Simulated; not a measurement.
Program: an electronic-structure code.

Input:

```yaml
crystal:
  periodic: [false, false, false]
  atoms:
    - { symbol: Si, position_ang: [-0.023659, 0.036062, -0.142118] }
    - { symbol: O, position_ang: [0.2373, -0.214755, 1.538498] }
    - { symbol: C, position_ang: [-1.001991, -0.531225, 2.221411] }
    - { symbol: H, position_ang: [-1.520503, -1.421966, 1.807432] }
    - { symbol: H, position_ang: [-0.758681, -0.749588, 3.277019] }
    - { symbol: H, position_ang: [-1.733407, 0.304922, 2.218176] }
    - { symbol: O, position_ang: [1.544107, 0.106289, -0.819108] }
    - { symbol: C, position_ang: [2.266472, -1.134841, -0.582613] }
    - { symbol: H, position_ang: [1.789706, -2.012757, -1.06678] }
    - { symbol: H, position_ang: [3.276781, -1.021286, -1.015098] }
    - { symbol: H, position_ang: [2.384059, -1.37012, 0.494712] }
    - { symbol: Si, position_ang: [-1.06728, 1.969521, -0.667918] }
    - { symbol: H, position_ang: [-2.410817, 1.969305, -0.152654] }
    - { symbol: H, position_ang: [-0.37981, 3.109774, -0.124313] }
    - { symbol: H, position_ang: [-1.14296, 2.120518, -2.096706] }
    - { symbol: H, position_ang: [-0.748316, -1.118552, -0.64474] }
magnetization:
  spin_polarized: true
  initial_magnetization: 1
basis:
  gaussian: { orbitals: STO-3G }
hamiltonian:
  xc: cam_b3lyp
md:
  timestep: 1.0
  n_steps: 25
  ensemble: nvt_langevin
  temperature: 100.0
  initial_velocities: maxwell_boltzmann
  seed: 695766
  friction: 0.001
```

Run as:

```bash
$ dft run input.yaml --threads 1 --pin off --max-ram 2048MiB --backend cpu --events-out ev --progress --plain --runs-dir out
```

What does the program answer?

The program refused the input.

```
Error: a molecule whose nuclei and cores have a total charge of 66 cannot have a net charge of 0 together with 1 unpaired electrons
```

Cost: the CAM-B3LYP/STO-3G dynamics run behind this (16 atoms in its input) lasted 0.03 s of wall time on one thread of Arm Neoverse V1. The host was shared with other jobs. The program was a development build.
